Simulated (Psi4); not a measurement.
The aim was a calculation of disilazane (H₇NSi₂), singlet, geometry from GFN2-xTB with Psi4 1.11 with WB97X/6-31G*.

Input for Psi4:
```
memory 2 GB

molecule {
0 1
Si
N  1 1.731885
Si 2 1.731885 1 128.800685
H  1 1.463501 2 105.664367 3 -169.196652
H  1 1.460665 4 112.381627 2 -116.455512
H  1 1.468629 5 109.698024 4 122.778987
H  2 1.007032 1 114.496635 5 148.801359
H  3 1.468629 2 111.888424 7 90.964998
H  3 1.463501 8 110.058270 2 117.158882
H  3 1.460665 9 112.381627 8 -122.575923
}

set {
  basis 6-3g*
}

energy('wb97x')
print_variables()
```

What the program printed (banner, timings and long lists left out):

```
Traceback (most recent call last):
  File "psi4", line 375, in <module>
  File "<string>", line 30, in <module>
  File "site-packages/psi4/driver/driver.py", line 533, in energy
  File "site-packages/psi4/driver/procrouting/proc.py", line 2760, in run_scf
  File "site-packages/psi4/driver/procrouting/proc.py", line 1934, in scf_helper
  File "site-packages/psi4/driver/p4util/python_helpers.py", line 229, in _core_wavefunction_build
  File "site-packages/psi4/driver/p4util/python_helpers.py", line 169, in _pybuild_basis
  File "site-packages/psi4/driver/qcdb/libmintsbasisset.py", line 722, in pyconstruct
  File "site-packages/psi4/driver/qcdb/libmintsbasisset.py", line 976, in construct

psi4.driver.qcdb.exceptions.BasisSetNotFound: BasisSet::construct: Unable to find a basis set for atom 1 for key BASIS among:
  Shell Entries: ['SI']
  Basis Sets: [('6-3G*', '6-3G*', None)]
  File Path: tmp7cbu0h9y, tmp7cbu0h9y, basis
  Input Blocks:

Printing out the relevant lines from the Psithon --> Python processed input file:
    H  3 1.463501 8 110.058270 2 117.158882
    H  3 1.460665 9 112.381627 8 -122.575923
    """)
    core.IO.set_default_namespace("")
    core.set_global_option("BASIS", "6-3g*")
--> energy('wb97x')
    print_variables()

!----------------------------------------------------------------------------------!
!                                                                                  !
!  BasisSet::construct: Unable to find a basis set for atom 1 for key BASIS among: !
!   Shell Entries: ['SI']                                                          !
!   Basis Sets: [('6-3G*', '6-3G*', None)]                                         !
!   File Path: tmp7cbu0h9y, !
!     tmp7cbu0h9y,          !
!     basis                                          !
!   Input Blocks:                                                                  !
!                                                                                  !
!----------------------------------------------------------------------------------!

QcdbException BasisSetNotFound: BasisSet::construct: Unable to find a basis set for atom 1 for key BASIS among:
  Shell Entries: ['SI']
  Basis Sets: [('6-3G*', '6-3G*', None)]
  File Path: tmp7cbu0h9y, tmp7cbu0h9y, basis
  Input Blocks:
```

What went wrong, and how is it mended?

The basis name is misspelt as 6-3g*. The program stops before any SCF cycle: `psi4.driver.qcdb.exceptions.BasisSetNotFound: BasisSet::construct: Unable to find a basis set for atom 1 for key BASIS among:`. Mend: type 6-31G*.
```diff
 set {
-  basis 6-3g*
+  basis 6-31g*
 }
```
The mended run converges to -637.90379 Eh.
